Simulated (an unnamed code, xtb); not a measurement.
Relaxing a trial structure of CH3Cl3Si

The starting geometry of this gas-phase singlet has its atoms placed at random.

```xyz
8

C    -1.1731   -0.0055    0.6119
Cl    1.1764   -1.3074    0.3446
Cl   -0.3880   -1.7196   -0.6833
Cl   -1.4874    1.2856   -0.5248
Si    1.4560    0.8907    1.1672
H     1.9802    1.2348   -0.2064
H    -0.9512    1.8948    0.9013
H     0.8270   -0.4779    1.7300
```

Question: One run relaxed it with r2SCAN-D4/def2-SVP. What is a likely outcome?

Answer: It ends as `[SiH3]C(Cl)(Cl)Cl`. Contacts that open: Cl2–Cl3 (1.92 → 2.94 Å), Cl2–Si5 (2.36 → 3.03 Å), Cl2–H8 (1.65 → 3.35 Å), Cl4–H7 (1.64 → 3.35 Å). Contacts that close: C1–Cl2 (2.70 → 1.80 Å), C1–Cl3 (2.29 → 1.80 Å), C1–Si5 (2.83 → 1.92 Å), Si5–H7 (2.62 → 1.49 Å).

The energy falls by 14.37 eV over 22 steps:

| step | E − E(last) (eV) |
| --- | --- |
| 1 | 14.367 |
| 3 | 9.564 |
| 6 | 5.350 |
| 8 | 3.003 |
| 10 | 2.686 |
| 13 | 2.093 |
| 15 | 1.387 |
| 17 | 0.471 |
| 20 | 0.007 |
| 22 | 0.000 |

Final geometry (Å):

```yaml
atoms:
  - { symbol: C, position_ang: [-0.1956, -0.2863, -0.2291] }
  - { symbol: Cl, position_ang: [1.0505, -1.3810, -0.9166] }
  - { symbol: Cl, position_ang: [-1.5277, -1.2567, 0.4833] }
  - { symbol: Cl, position_ang: [-0.8454, 0.7783, -1.5206] }
  - { symbol: Si, position_ang: [0.6004, 0.7960, 1.1413] }
  - { symbol: H, position_ang: [1.6959, 1.5809, 0.5117] }
  - { symbol: H, position_ang: [-0.4619, 1.6858, 1.6820] }
  - { symbol: H, position_ang: [1.1238, -0.1215, 2.1886] }
```

From the same start GFN2-xTB ends elsewhere, in pieces: ClH3Si + CCl2.

From so rough a start the end depends on the optimiser's path, so another program may land elsewhere. The end wasn't checked by frequencies. Run with the unnamed code, 25 s on 2 threads of AMD EPYC 9R45 96-Core Processor (Zen 5) (shared host).
